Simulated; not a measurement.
Reaction (redistribution): `C[SiH](F)SS` + `NC[SiH3]` → `C[SiH](F)CN` + `[SiH3]SS`

Isolated molecules relaxed with PBE0-D4/def2-TZVP; ΔE leaves out vibrations. CCSD(T)/CBS adds triple-zeta CCSD(T) − MP2 to the extrapolated MP2 energy (def2 sets, frozen cores). DFT in def2-TZVPP. B3LYP here is the variant with VWN-RPA as its local correlation; programs differ in this. One conformer a species, not always the lowest.

`C[SiH](F)SS`:

Cartesian coordinates in Å:
```
C -1.044 -0.985 -0.024
Si 0.083 0.190 -0.897
F 1.494 -0.533 -1.118
S 0.390 2.020 0.159
S 1.011 1.244 1.972
H -1.115 -1.921 -0.583
H -0.672 -1.204 0.978
H -2.044 -0.553 0.062
H -0.421 0.619 -2.226
H 2.318 1.123 1.678
```

`NC[SiH3]`:

```xyz
10

N     0.670   -1.142   -0.734
C     0.679   -0.031    0.211
Si   -0.967    0.883    0.152
H    -0.039   -1.821   -0.487
H     1.558   -1.627   -0.740
H     1.453    0.682   -0.092
H     0.907   -0.309    1.253
H    -2.076   -0.082    0.397
H    -1.176    1.520   -1.173
H    -1.008    1.927    1.213
```

`C[SiH](F)CN`:

```xyz
13

C     1.598    0.111   -1.003
Si   -0.236   -0.143   -0.930
F    -0.638   -1.366   -1.895
C    -0.828   -0.529    0.805
N    -0.674    0.692    1.596
H     1.882    0.887   -0.287
H     1.921    0.423   -1.998
H     2.130   -0.807   -0.740
H    -0.962    1.059   -1.428
H    -1.841   -0.958    0.798
H    -0.167   -1.299    1.217
H    -0.860    0.525    2.576
H    -1.325    1.403    1.288
```

`[SiH3]SS`:

```xyz
7

Si   -0.660   -0.495    0.585
S    -0.583    0.817   -1.108
S     1.343    1.502   -0.815
H    -0.417    0.265    1.834
H     0.356   -1.567    0.442
H    -2.027   -1.080    0.588
H     1.987    0.557   -1.526
```

```tsv
level	ΔE (kcal/mol)	difference from CCSD(T)/CBS
r2SCAN-D4	1.2	0.4
PBE0-D4	1.1	0.3
ωB97X-V	0.8	0.0
ωB97M-V	0.9	0.1
B2PLYP	0.7	-0.1
PBE	1.1	0.3
r2SCAN	1.1	0.3
PBE0	0.8	0.0
B3LYP	0.6	-0.2
HF/def2-TZVPP	-0.1	-0.9
SCS-MP2/def2-TZVPP	0.5	-0.3
CCSD/def2-TZVPP	0.5	-0.3
HF/def2-QZVPP	-0.1	-0.9
MP2/def2-QZVPP	0.8	0.0
MP2/CBS(def2)	0.8	0.0
CCSD/CBS(def2)	0.5	-0.3
CCSD(T)/CBS	0.8	0
```

Largest T1 diagnostic among the species: 0.012.

In def2-TZVPP, CCSD(T) changes the Hartree–Fock value by +0.8 kcal/mol (the triples alone add +0.2 kcal/mol) and MP2 changes it by +0.9 kcal/mol.

CCSD(T)/CBS has its own doubt, a few kJ/mol and more with outer-core shells, so smaller differences from it don't rank the levels.

Wall times of runs on species here (7 to 13 atoms): PBE0-D4/def2-TZVPP single point (4 runs), 1.9 to 3.9 s each; wB97X-V/def2-TZVPP single point (4 runs), 6.5 to 10 s each; B97M-V/def2-TZVPP single point (3 runs), 7.5 to 8.5 s each; MP2/def2-QZVPP single point (4 runs), 14 to 44 s each; PBE0-D4/def2-TZVP relaxation (4 runs), 18 to 36 s each; PBE0-D4/def2-TZVP vibrational analysis (3 runs), 71 s to 2.1 min each. They ran on 2 to 4 threads of various AMD EPYC and Arm Neoverse processors. The hosts were shared, and the program was a development build.
